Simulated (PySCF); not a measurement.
C$_{3}$H$_{10}$BCl$_{2}$N (SMILES CB(Cl)Cl.CNC), singlet, at a GFN2-xTB geometry, atoms displaced at random by about 0.03 Å a coordinate. Base run: PBE0/STO-3G, gradient (PySCF).

Input for PySCF:
```python
from pyscf import gto, scf, dft

mol = gto.Mole()
mol.atom = '''
    B     0.33623451    0.28886096   -0.20424383
    Cl    0.12400012    1.54293884    1.18390174
    Cl    1.79130343   -0.71349103    0.06375280
    C     0.22286759    0.95960012   -1.63858139
    H     1.13207163    1.64625738   -1.72033956
    H    -0.70423085    1.56283095   -1.78938372
    H     0.28879277    0.19004791   -2.38583671
    C    -0.94347179   -1.93947722   -0.77005110
    N    -0.94036294   -0.74767878    0.15361549
    C    -2.27228753   -0.07436115    0.10039192
    H    -1.69567017   -2.63006941   -0.45132847
    H    -1.17910025   -1.51414275   -1.81936809
    H     0.05603910   -2.36821219   -0.75438426
    H    -0.71952344   -0.98179531    1.05827682
    H    -3.01678878   -0.74287312    0.42930134
    H    -2.49210565    0.19783566   -0.91090327
    H    -2.23773583    0.74868989    0.77665687
'''
mol.basis = 'sto-3g'
mol.verbose = 3
mol.build()

mf = dft.RKS(mol)
mf.xc = 'pbe0'
mf.kernel()
g = mf.nuc_grad_method()
grad = g.kernel()
```

The coordinate followed is y of atom 7.

Variants of this job, named by their change:

| change | dE/dx (Eh/bohr) | net force (Eh/bohr) |
|---|---|---|
| base | 0.006862 | 0.000036 |
| density fitting = on | 0.006866 | 0.000036 |
| conv_tol = 1e-6 | 0.006859 | 0.000036 |
| grids.level = 5; grid_response = off | 0.006863 | 0.000018 |
| grids.level = 1; grid_response = on | 0.006780 | 0.000000 |
| grids.level = 0; grid_response = on | 0.006804 | 0.000000 |
| grid_response = on | 0.006859 | 0.000000 |
| grids.level = 1; grid_response = off | 0.006873 | 0.000483 |
| finite difference step (bohr) = 0.2; conv_tol = 1e-11 | 0.008786 | - |
| finite difference step (bohr) = 1e-4; conv_tol = 1e-11 | 0.006859 | - |
| finite difference step (bohr) = 1e-3; conv_tol = 1e-11 | 0.006859 | - |
| grids.level = 5; grid_response = on | 0.006864 | 0.000000 |

The net force is zero for an exact gradient.
